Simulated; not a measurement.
Rh XI, configuration [Ar] 3d10 4s1 4p6 (not the ground configuration).

All-electron calculation, scalar-relativistic Kohn-Sham, r2SCAN, spin-polarised, spherical densities, finite nucleus; open shells are filled with parallel spins first (spin-orbit coupling, left out, can overturn this in heavy ions); meta-GGA in the generalised Kohn-Sham scheme; Fermi nuclear charge, rms radius 4.4945 fm. Program: a radial shooting solver on a logarithmic mesh with Libxc functionals.

Energy parts (Ry):
| part | energy |
|---|---|
| total | -9507.62670 |
| kinetic | 9849.48345 |
| electron-nucleus | -22442.02567 |
| Hartree | 3349.62564 |
| exchange-correlation | -264.71012 |

Orbitals (lengths in bohr, moments of r in powers of bohr; <r^-3> diverges for s and p1/2):
orbital,occ.,eigenvalue (Ry),<r^-3>,<r^4>,<r^2>,<r>
1s up,1,-1711.319,-,5.378e-06,0.001439,0.03263
1s down,1,-1711.296,-,5.378e-06,0.001439,0.03263
2s up,1,-261.5536,-,0.0009681,0.02371,0.1418
2s down,1,-261.5405,-,0.0009680,0.02371,0.1418
2p up,3,-235.7347,3247,0.0006948,0.01869,0.1237
2p down,3,-235.7184,3246,0.0006948,0.01869,0.1237
3s up,1,-58.74827,-,0.04578,0.1727,0.3885
3s down,1,-58.72094,-,0.04566,0.1726,0.3885
3p up,3,-50.17843,571.7,0.04936,0.1750,0.3882
3p down,3,-50.14801,571.7,0.04917,0.1749,0.3881
3d up,5,-36.55254,77.46,0.04861,0.1610,0.3675
3d down,5,-36.51960,77.52,0.04829,0.1606,0.3672
4s up,1,-19.10851,-,1.235,0.9313,0.9111
4s down,0,-18.92450,-,1.254,0.9377,0.9141
4p up,3,-16.40738,114.9,1.576,1.044,0.9623
4p down,3,-16.24192,113.6,1.606,1.053,0.9663

The highest occupied level is 4p down at -220.98 eV. The configuration is held as typed, so some empty levels lie below it. The density falls to 0.001 e/bohr^3 at r = 2.18 bohr. The spin density at the nucleus is 240.8 e/bohr^3 (1s 1.9, 2s 0.9, 3s 0.7, 4s 237.3).

Run time: the calculation behind this took 0.2 s of wall time on one thread (processor not recorded).
